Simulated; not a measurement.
`COBC=O`. Charge 0, multiplicity 1.

```xyz
10

C     0.747   -1.159   -1.077
O    -0.259   -0.427   -0.402
B     0.019    0.526    0.493
C    -1.243    1.249    1.156
O    -1.132    2.128    1.979
H     0.629   -1.005   -2.151
H     1.745   -0.840   -0.766
H     0.614   -2.219   -0.856
H     1.144    0.823    0.782
H    -2.265    0.924    0.841
```

(1) What are the harmonic wavenumbers in cm⁻¹ at PBE0-D4/def2-TZVP (finite differences of forces, unscaled)? (Best estimate.)

(2) Is this a minimum?

(3) Give the ideal-gas thermochemistry at 298.15 K and 1 bar (rigid rotor, harmonic oscillator; point group Cs, symmetry number 1).

(4) And at 400, 500, 600, 800 and 1000 K?

(5) Rotational constants (cm⁻¹)?

Answers

(1) The calculation gave: 54, 142, 179, 198, 401, 452, 750, 983, 998, 1017, 1115, 1187, 1205, 1373, 1433, 1487, 1494, 1512, 1791, 2607, 2839, 3049, 3135, 3140.

(2) Yes, all 24 modes are real.

(3) Zero-point energy 194.6 kJ/mol; H(298) − E = 213.8 kJ/mol; entropy 327.9 J/(mol·K), of which translation 162.2, rotation 105.3, vibration 60.4; G(298) − E = 116.0 kJ/mol. Modes under 100 cm⁻¹ are hindered rotations or soft bends, so the harmonic entropy is rough.

(4) 
| T (K) | H − E (kJ/mol) | S (J/mol/K) | G − E (kJ/mol) |
| --- | --- | --- | --- |
| 400 | 223.8 | 356.6 | 81.1 |
| 500 | 235.3 | 382.3 | 44.1 |
| 600 | 248.3 | 406.1 | 4.7 |
| 800 | 278.2 | 448.8 | -80.9 |
| 1000 | 311.9 | 486.3 | -174.5 |

(5) 1.152, 0.07161, 0.06828.

Wall-clock times of runs on this molecule (10 atoms): PBE0-D4/def2-TZVP relaxation, 54 s; PBE0-D4/def2-TZVP vibrational analysis, 2.7 min. They ran on 2 threads of Arm Neoverse V1. The hosts were shared with other jobs. The program was a development build.
